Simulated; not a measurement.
Problem. These are the eigenvalues of the occupied orbitals of an atom or ion with whole-number occupations (eV). Calculated with a radial shooting solver on a logarithmic mesh with Libxc functionals: scalar-relativistic Kohn-Sham, LDA (Slater exchange, VWN5 correlation), spin-polarised, spherical densities, finite nucleus; Fermi nuclear charge, rms radius of each element as measured or else 0.836 A^(1/3) + 0.57 fm.

| orbital | eigenvalue |
|---|---|
| 1s up | -125541.6 |
| 1s down | -125541.4 |
| 2s up | -23958.60 |
| 2s down | -23958.50 |
| 2p up | -19739.49 |
| 2p down | -19739.35 |
| 3s up | -6287.299 |
| 3s down | -6287.187 |
| 3p up | -5124.601 |
| 3p down | -5124.480 |
| 3d up | -4160.215 |
| 3d down | -4160.101 |
| 4s up | -1802.222 |
| 4s down | -1802.056 |
| 4p up | -1422.203 |
| 4p down | -1422.026 |
| 4d up | -1055.853 |
| 4d down | -1055.665 |
| 4f up | -674.1866 |
| 4f down | -673.9978 |
| 5s up | -579.7369 |
| 5s down | -579.3439 |
| 5p up | -457.4475 |
| 5p down | -456.9961 |
| 5d up | -331.6354 |
| 5d down | -330.9768 |
| 6s up | -246.5902 |
| 6s down | -244.3539 |
| 6p up | -205.9231 |

Which element is it, and in what charge state? The configuration may be excited. Open shells, if any, are filled with parallel spins first.

Solution. Z = 95, americium, charge +13: Am13+ in [Hg] 6p2. The list shows which subshells hold electrons but not how many an open one holds; the 1s level, -4613.6 hartree, gives Z - s = 96.1 by -(Z - s)^2/2, which with screening and relativity narrows Z to a few neighbours, and the depths of the outer levels then fix element, charge and occupations together.

Timing: the calculation behind this took 0.29 s of wall time on one thread (processor not recorded).
